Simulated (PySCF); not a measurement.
C$_{3}$H$_{7}$AlO$_{2}$, singlet, at the geometry of the source list.

The PySCF input:
```python
from pyscf import gto, scf, dft, solvent

mol = gto.Mole()
mol.atom = '''
    Al   -0.93080000    0.97200000    0.30890000
    H    -2.35890000    0.49100000    0.04270000
    C    -0.28130000    2.76780000    0.85110000
    H     0.07900000    2.76060000    1.88590000
    H    -1.01130000    3.57560000    0.77130000
    H     0.58490000    3.04080000    0.23490000
    O     0.11460000   -0.30750000    0.04240000
    C     0.95710000   -1.31710000   -0.18140000
    C     0.31220000   -2.47050000   -0.90410000
    O     2.10070000   -1.28280000    0.17000000
    H     1.05460000   -3.22920000   -1.13760000
    H    -0.15560000   -2.10630000   -1.81410000
    H    -0.46530000   -2.89430000   -0.26990000
'''
mol.basis = '6-31g'
mol.verbose = 3
mol.build()

mf = dft.RKS(mol)
mf.xc = 'pbe0'
mf = mf.PCM()
mf.with_solvent.method = 'IEF-PCM'
mf.with_solvent.eps = 19.264
mf.with_solvent.lebedev_order = 41
mf.kernel()
```

Task: Estimate the HOMO-LUMO gap that PBE0/6-31G, IEF-PCM(2-propanol) run with PySCF returns for this input.

Result: 7.06 eV

Task: Predict the nuclear repulsion energy from PBE0/6-31G, IEF-PCM(2-propanol).

Result: 271.0870 Eh

Task: Predict the HOMO energy from PBE0/6-31G, IEF-PCM(2-propanol).

Result: -7.73 eV

Task: Roughly what does it cost on one core?

Result: very roughly 110 core-seconds.
